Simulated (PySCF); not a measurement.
C₅H₉NOSi.
Structure used (GFN2-xTB), in Å, numbered top down from 1:
```
atom  x, y, z in Å
N1     4.3821    0.7041    1.4084
C2     3.5616    0.5560    0.6282
C3     2.5118    0.3663   -0.3533
O4     1.2611    0.4594    0.2579
Si5   -0.2026    0.4280   -0.4497
C6    -1.1731   -1.2089   -0.5892
C7    -2.3122   -0.5892    0.2460
C8    -1.5876    0.6412    0.8246
H9     2.6461   -0.6206   -0.8183
H10    2.6187    1.1341   -1.1324
H11   -0.2093    1.2584   -1.6577
H12   -1.4913   -1.5709   -1.5635
H13   -0.7119   -2.0440   -0.0631
H14   -3.1309   -0.2769   -0.4002
H15   -2.7143   -1.2596    1.0038
H16   -2.1783    1.5515    0.7943
H17   -1.2769    0.4831    1.8544
```

Probes without a nucleus sit at each ring's centroid and 1 Å off its mean plane on both sides; NICS is minus the shielding there, NICSzz its component along the normal. Level: GIAO PBE0/pcSseg-1 (PySCF, non-relativistic, gas phase) on the GFN2-xTB geometry, one conformer.

Ring bond lengths (Å), with Mayer bond orders in brackets: Si5–C6 1.908 (0.92), C6–C7 1.542 (1.00), C7–C8 1.541 (0.99), C8–Si5 1.894 (0.94).

Problem. Give the NICS values of each ring in ppm.

Solution. 
```json
{"ring": "Si5–C6–C7–C8", "type": "4-membered ring with Si; formal bonds all single", "NICS(0)": "-0.2", "NICS(1), two faces": "-1.8 / -0.8", "NICS(1)zz, two faces": "0.8 / 5.0", "rms pucker (Å)": "0.10", "centre to ring atoms, mean (Å)": "1.21"}
```

Problem. What can be read from them?

Solution. 
- Si5–C6–C7–C8: mean NICS(1)zz 2.9 ppm, near zero. Si5, C6, C7, C8 have four or more neighbours, so the value isn't read as a sign of a π ring current. The two faces differ by 4.2 ppm, so no symmetry operation interchanges them.

Problem. List the ring angles and the Hirshfeld charges of the ring atoms.

Solution. 
- Si5–C6–C7–C8: Si5 76.9° (+0.427 e), C6 89.5° (-0.173 e), C7 100.2° (-0.069 e), C8 90.1° (-0.168 e); sum 356.7° against 360° for a flat convex ring.

Timing: the PBE0/pcSseg-1 NMR shielding run behind this (17 atoms in its input) took 60 s of wall time on one thread of Arm Neoverse N1, with a peak memory of 0.83 GiB. The host was shared with other jobs, which can slow a run.
